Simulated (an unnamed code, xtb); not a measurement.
PBE-D3(BJ) against CCSD(T) for [AsH3]+, multiplicity 2. Each level is taken at its own relaxed geometries (xtb for GFN1-xTB; the unnamed code for the rest; where no basis is named, def2-TZVP; correlated levels with the program's default frozen cores; DFT functionals carry a dispersion term only where D3 is named; B3LYP without a tag has the VWN-RPA local term).

The structure compared is the lowest at CCSD(T) among those that both levels reach and that pass the checks made (modes over 15 cm⁻¹, clear bonding, no singlet with degenerate open orbitals and, where defined, T1 under 0.022 for singlets or 0.03 for open shells and <S²> within 0.1 of the pure value). Its geometry at CCSD(T):

```xyz
4

As     0.0000     0.0000    -0.1612
H      1.4348     0.0000     0.2510
H     -0.7174     1.2426     0.2510
H     -0.7174    -1.2426     0.2510
```
Charge +1, spin multiplicity 2.

| quantity | GFN1-xTB | B3LYP/6-31G* | HF/6-31G* | PBE-D3(BJ) | MP2 | CCSD(T) | PBE-D3(BJ) − CCSD(T) |
|---|---|---|---|---|---|---|---|
| D3h saddle (trigonal planar; mode on H atoms) above the C3v minimum (kcal/mol) | 4.4 | 4.6 | 5.4 | 3.4 | 3.5 | 3.5 | -0.1 |
| mean As–H bond (Å) | 1.460 | 1.508 | 1.485 | 1.510 | 1.485 | 1.493 | +0.017 |
| highest mode (cm⁻¹) | 2254 | 2334 | 2527 | 2275 | 2452 | 2393 | -118 |
| harmonic zero-point energy (kcal/mol) | 12.88 | 13.59 | 14.83 | 13.14 | 14.16 | 13.81 | -0.68 |

Energy differences are electronic, without zero-point terms. The ab initio and DFT runs are unrestricted. Only some starts were tried; other isomers or loose complexes may lie lower. Modes are matched by rank, not by symmetry. 

CCSD(T) is a level with limits of its own, so these are differences from it and not errors. Atoms up to krypton are treated without relativity. Differences are taken before rounding.
Like structures have the same bonds, angles within 12° and torsions within 30°; open shells and d-metal species must also agree within 0.045 Å and 12 % in the top mode, and such a diatomic may not be both longer by over 0.015 Å and stiffer by over 3 % at one level, to screen out the grossest mismatches of electronic state.
GFN1-xTB: This xTB method has no spin polarisation; the multiplicity only sets the occupations.
Bonds are judged by distance (1.2 times the sum of covalent radii, 1.32 for bridging hydrogen, 1.5 where pieces are held stiffly; atoms across a flat four-ring of two O, N, S or halogen bridges, and doubly bridged s-block atoms, are not joined).
